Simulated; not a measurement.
(H2Al-mu-NHMe)3 (C3H18Al3N3), relaxed as a singlet with RKS PBE-D4/def2-SVP, starting from the GFN2-xTB geometry. Force threshold 0.03 eV/Å.

Start:

Cartesian coordinates in Å:
```
Al -2.016 0.734 0.509
H -3.226 -0.209 0.275
H -2.218 2.238 0.864
N -0.853 0.762 -1.046
C -1.731 1.132 -2.167
Al 0.531 -0.443 -1.621
H 1.308 0.315 -2.738
H -0.021 -1.886 -1.850
N 1.622 -0.541 -0.003
C 3.004 -0.088 -0.246
Al 1.080 0.292 1.661
H 1.758 -0.546 2.789
H 1.254 1.832 1.525
N -0.813 -0.122 1.765
C -0.998 -1.583 1.653
H -0.307 1.597 -0.779
H -2.515 1.826 -1.838
H -2.215 0.228 -2.536
H -1.173 1.581 -2.992
H 1.656 -1.553 0.169
H 3.006 0.999 -0.326
H 3.404 -0.500 -1.178
H 3.662 -0.365 0.583
H -1.069 0.167 2.712
H -0.988 -1.838 0.586
H -0.187 -2.124 2.157
H -1.954 -1.904 2.072
```

(1) Estimate the energy that the relaxation releases and the steps that it takes.

(2) Does the start keep its bonding?

(3) Predict the relaxed structure.

Answers

(1) 42.0 kJ/mol, in 8 steps; 26 s on 4 threads of Arm Neoverse V2 on a shared host. The force fell under the threshold at step 7, but the optimiser went on. No frequencies were taken in this run, so the end may be a saddle point.

(2) By distances, no bond broke or formed. The bond that changes most is Al1–H2, from 1.55 to 1.61 Å (atoms count from 1).

(3) 
```xyz
27

Al   -2.024    0.596    0.454
H    -3.116   -0.465   -0.063
H    -2.456    1.997    1.121
N    -0.815    0.993   -1.056
C    -1.614    1.415   -2.240
Al    0.408   -0.467   -1.555
H     1.239   -0.001   -2.853
H    -0.436   -1.838   -1.544
N     1.660   -0.574   -0.024
C     3.036   -0.093   -0.333
Al    1.026    0.329    1.611
H     1.867   -0.242    2.860
H     0.994    1.902    1.260
N    -0.835   -0.290    1.769
C    -0.962   -1.771    1.842
H    -0.242    1.798   -0.750
H    -2.302    2.253   -1.997
H    -2.236    0.562   -2.583
H    -0.964    1.728   -3.084
H     1.727   -1.580    0.200
H     2.999    0.985   -0.588
H     3.475   -0.625   -1.201
H     3.716   -0.213    0.538
H    -1.145    0.097    2.677
H    -0.763   -2.207    0.842
H    -0.247   -2.210    2.572
H    -1.990   -2.079    2.125
```
Bond lengths (bridged metal pairs left out): 6 × Al–N 1.97 to 1.98 Å; 3 × C–N 1.49 Å; 9 × C–H 1.11 Å; 6 × Al–H 1.61 Å; 3 × H–N 1.03 Å.
